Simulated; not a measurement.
Og, 118 electrons, occupied as [Rn] 5f14 6d10 7s2 7p6 (a chosen configuration; the ground configuration is not known). All-electron calculation, scalar-relativistic Kohn-Sham, SCAN, spin-polarised, spherical densities, finite nucleus; meta-GGA in the generalised Kohn-Sham scheme; Fermi nuclear charge, rms radius 6.14 fm (estimated from 0.836 A^(1/3) + 0.57 fm). Program: a radial shooting solver on a logarithmic mesh with Libxc functionals.

Normalised radial functions P(r) = r R(r), r in bohr:

```
   r/bohr * 6d, o 7p (the largest magnitude, 1.04, reaches the edge; | marks zero, & curves that meet)
0.0005825                             &
0.0006835                             &
0.0008021                             &
0.0009338                             &
 0.001096                             &
 0.001286                             &
 0.001509                             &
 0.001757                             &
 0.002062                             &
 0.002419                             &
 0.002817                             &
 0.003305                             &
 0.003879                             *o
 0.004516                             *o
 0.005299                             *o
 0.006219                             *o
 0.007298                             *o
 0.008496                             *o
  0.00997                             * o
   0.0117                             |*o
  0.01362                             |*o
  0.01598                             |*o
  0.01876                             | &
  0.02184                             | &
  0.02562                             | o*
  0.03007                             | o *
  0.03529                             |o   *
  0.04108                             o     *
  0.04821                            o|      *
  0.05657                           o |      *
  0.06586                          o  |      *
  0.07729                          o  |     *
   0.0907                          o  |   *
   0.1056                            o|*
   0.1239                          *  |o
   0.1454                      *      |  o
   0.1706                   *         |   o
   0.1986                   *         |   o
   0.2331                      *      | o
   0.2736                            &|
   0.3185                         o   |     *
   0.3737                       o     |           *
   0.4386                        o    |             *
   0.5106                           o |          *
   0.5992                             |  o*
   0.7031                      *      |      o
   0.8251            *                |        o
   0.9606     *                       |      o
    1.127  *                          | o
    1.323    *                   o    |
     1.54        *         o          |
    1.807             o*              |
    2.121           o       *         |
    2.469           o           *     |
    2.897             o            *  |
      3.4                o           *|
     3.99                    o       *|
    4.645                       o     *
    5.451                         o   *
    6.397                           o *
    7.447                            o*
    8.739                             &
```

6d: eigenvalue -36.418 eV, 3 radial nodes at r = 0.110, 0.277, 0.633 bohr, <r> = 1.30 bohr, 90 % of the charge inside 1.89 bohr. 7p: eigenvalue -7.444 eV, 5 radial nodes at r = 0.0419, 0.119, 0.262, 0.540, 1.19 bohr, <r> = 2.68 bohr, 90 % of the charge inside 3.95 bohr.

Timing: the run behind this took 0.3 s of wall time on one thread (processor not recorded).
